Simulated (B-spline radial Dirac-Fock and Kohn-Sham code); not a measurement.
Form factor and incoherent scattering function of Am²⁷⁺

System: Am²⁷⁺ in the configuration [Xe] 4f14.

These are calculated numbers from an atomic code on a B-spline grid; the model is Dirac-Fock orbitals of the configuration average with a finite nucleus. f₀ is the Fourier transform of the spherical electron density, S the Waller-Hartree incoherent function, and s = sin θ/λ.

| s (Å⁻¹) | f₀ | S |
| --- | --- | --- |
| 0 | 68.000 | 0.000 |
| 0.09 | 67.528 | 0.407 |
| 0.11 | 67.298 | 0.604 |
| 0.13 | 67.023 | 0.836 |
| 0.16 | 66.531 | 1.247 |
| 0.2 | 65.731 | 1.899 |
| 0.24 | 64.779 | 2.655 |
| 0.29 | 63.396 | 3.714 |
| 0.35 | 61.494 | 5.105 |
| 0.42 | 59.013 | 6.826 |
| 0.51 | 55.547 | 9.103 |
| 0.62 | 51.134 | 11.885 |
| 0.75 | 46.010 | 15.096 |
| 0.9 | 40.573 | 18.595 |
| 1.09 | 34.672 | 22.541 |
| 1.32 | 28.953 | 26.563 |
| 1.6 | 23.672 | 30.754 |
| 1.93 | 19.265 | 35.160 |
| 2.34 | 15.821 | 40.053 |
| 2.83 | 13.385 | 44.998 |
| 3.43 | 11.197 | 49.525 |
| 4.15 | 8.855 | 53.260 |
| 5.02 | 6.728 | 56.418 |

f₀ starts at the number of electrons, 68, and has fallen to half at s ≈ 1.12 Å⁻¹. The sum of ⟨r²⟩ over the electrons is 7.956 bohr².
